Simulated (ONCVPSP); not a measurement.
## Which setting gave this result? (Np, ONCV)

Base potential:

ONCVPSP 4.0.1 input, shortened (lines: element, Z, core and valence counts, functional; n l f; lmax; l rc ep ncon nbas qcut; lloc lpopt rc5 dvloc0; l nproj debl; icmod fcfact rcfact), PBEsol, scalar-relativistic:

```
  Np 93.00   13    5  -116133      upf
    1    0    2.00
    2    0    2.00
    2    1    6.00
    3    0    2.00
    3    1    6.00
    3    2   10.00
    4    0    2.00
    4    1    6.00
    4    2   10.00
    4    3   14.00
    5    0    2.00
    5    1    6.00
    5    2   10.00
    5    3    4.00
    6    0    2.00
    6    1    6.00
    6    2    2.00
    7    0    1.00
    3
    0    2.55    0.00    3    7    4.30
    1    2.00    0.00    4    8    4.00
    2    3.30    0.00    3    7    3.90
    3    1.35    0.00    4    7    8.10
    4    5    1.05    1.00
    0    2    2.90
    1    2    1.10
    2    2    1.80
    3    2    0.50
    4    0.35    0.00
```

Cutoffs, loose and tight: the cutoffs (Ha) at which the residual kinetic energy of the hardest occupied pseudo-wave falls to 1 and 0.1 mHa per electron. They do not see the model core or the augmentation charge, which bear on the density cutoff. Test errors are all-electron minus pseudo excitation energies from the reference, over the configurations 5f4 6s2 6p6 6d1 7s2; 5f4 6s2 6p6 6d1 7s1; 5f4 6s2 6p6 6d1 7s0; 5f4 6s2 6p6 6d1 7s0 7p1; variants that change the core or the reference have their own tests.

Only the scale of all radii but the core radius (base = 1) is moved:

```tsv
scale of all radii but the core radius (base = 1)	cutoff, loose	cutoff, tight	bound ghosts	largest test error (meV)
0.78	168 Ha	191 Ha	s, p, d, f	-7.5
0.85	146 Ha	167 Ha	s, p, d	-7.8
0.9	127 Ha	146 Ha	s, p, d	-8.0
1.05	91 Ha	106 Ha	s, p	-7.5
1.1	81 Ha	96 Ha	s, p	-7.1
1.19	51 Ha	80 Ha	s	-6.3
1.24	35 Ha	69 Ha	s, d	-5.4
1.32	31 Ha	58 Ha	s	+5.0
```

Q: One more run gave cutoff, loose: 107 Ha; cutoff, tight: 124 Ha; bound ghosts: s, p, f; largest test error (meV): -7.5. Which value of the scale of all radii but the core radius (base = 1) was used?

A: 0.98. The loose cutoff moves one way along this sweep, from 168 Ha at 0.78 to 31 Ha at 1.32, which places the run between 0.9 and 1.05.

Time and hardware: 10 timed runs behind this took 15 to 17 s of wall time each (median 16 s), on one thread (processor not recorded).
